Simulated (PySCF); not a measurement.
**29Si chemical shifts**

Gas phase, non-relativistic, a single conformation, fast rotation and ring inversion assumed for equivalent nuclei. GFN2-xTB geometry; NMR shieldings at PBE0/pcSseg-1/GIAO; PySCF 2.14.

Shieldings were converted by a linear fit to measured shifts: 29Si (scatter 8.9 ppm rms, 25.8 ppm with the 6 outliers that the fit left out vs TMS, solution or neat liquid). Occasional misses reach two or three times the rms, and more in compound classes unlike the fitted ones.

Task: Give the 29Si shifts of `C=CO[SiH3]`, `CO[C@@H]1[C@@H](F)[C@@H]1[SiH3]`, `C=C(C)[Si@H]1C[C@H](C#N)C1`, `C=C(C)O[SiH2]CF`, `[SiH3]O[C@@H]1C=CC[SiH2]1`, `C[C@@H]1C=C(C#N)C[Si@@H]1C`.

Result: 
| compound | environment | δ (ppm) |
| --- | --- | --- |
| C=CO[SiH3] | silicon bonded to O, 3 H | -43.7 |
| CO[C@@H]1[C@@H](F)[C@@H]1[SiH3] | silicon bonded to C, 3 H | -73.3 |
| C=C(C)[Si@H]1C[C@H](C#N)C1 | silicon bonded to 3 C, H, in a 4-membered ring | -13.2 |
| C=C(C)O[SiH2]CF | silicon bonded to C, O, 2 H | -36.7 |
| [SiH3:1][O:2][C@@H:3]1[CH:4]=[CH:5][CH2:6][SiH2:7]1 | Si7: silicon bonded to 2 C, 2 H, in a 5-membered ring | -33.1 |
| [SiH3:1][O:2][C@@H:3]1[CH:4]=[CH:5][CH2:6][SiH2:7]1 | Si1: silicon bonded to O, 3 H | -40.5 |
| C[C@@H]1C=C(C#N)C[Si@@H]1C | silicon bonded to 3 C, H, in a 5-membered ring | -9.2 |

Task: Match the shifts -6.7, -43.7, -76.1 ppm to `OCC/C([SiH3])=C/F`, `FC[C@H]1CC[SiH2]O1`, `C=CO[SiH3]`.

Result: -6.7: FC[C@H]1CC[SiH2]O1 (silicon bonded to C, O, 2 H, in a 5-membered ring); -43.7: C=CO[SiH3] (silicon bonded to O, 3 H); -76.1: OCC/C([SiH3])=C/F (silicon bonded to C, 3 H).

Time and hardware: 9 timed runs behind this (PBE0/pcSseg-1 NMR shielding; inputs of 10 to 20 atoms) took 6.5 to 78 s of wall time each (median 42 s), on one thread of various Arm Neoverse and Intel Xeon processors (where recorded). Some hosts were shared, so the times are rough.
